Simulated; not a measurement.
Consider the formal exchange of groups at the Si–O bond: `FCO[SiH3]` + `Cl[B](Cl)[GeH3]` → `[SiH3][GeH2][B](Cl)Cl` + `OCF`.

Isolated molecules relaxed with PBE0-D4/def2-TZVP; ΔE leaves out vibrations. CBS: MP2 limit from def2 TZ/QZ plus the TZ coupled-cluster correction, frozen cores. Functionals use def2-TZVPP. For Ge outer-core shells are correlated without core-valence functions, which leaves a few kJ/mol of doubt a bond. Scalar relativity is left out up to krypton. One conformer a species, not always the lowest.

CCSD(T)/CBS gives +55.2 kJ/mol.

(1) Another level gave +65.4 kJ/mol. Which?
A. ωB97X-V/def2-TZVPP
B. PBE-D4/def2-TZVPP
C. PBE0-D4/def2-TZVPP
D. SCS-MP2/def2-TZVPP

Largest T1 diagnostic among the species: 0.013.

## Answers

(1) D. SCS-MP2/def2-TZVPP 65.4, PBE0-D4 41.3, ωB97X-V 58.4, PBE-D4 35.9 kJ/mol.

The D4 term adds −3.3 kJ/mol with B3LYP and −2.2 kJ/mol with PBE0; it sums over pairs of atoms, weighted by their polarisabilities, and B3LYP, whose exchange is more repulsive, gets the larger term. From PBE to PBE0 (25 % exact exchange), in def2-TZVPP and without D4, ΔE moves by +5.5 kJ/mol.

B3LYP here is the variant with VWN-RPA as its local correlation; programs differ in this.

CCSD(T)/CBS has its own doubt, a few kJ/mol and more with outer-core shells, so smaller differences from it don't rank the levels.

Wall times of runs on species here (6 to 10 atoms): PBE-D4/def2-TZVPP single point (4 runs), 0.85 to 2.9 s each on 2 threads, plus one NVIDIA H100 GPU for one of the runs; PBE0-D4/def2-TZVP vibrational analysis (3 runs), 24 s to 2 min each on 2 threads. They ran on AMD EPYC 7R13 or Arm Neoverse V1 (where recorded). Some hosts and some GPUs were shared with other jobs. The program was a development build.
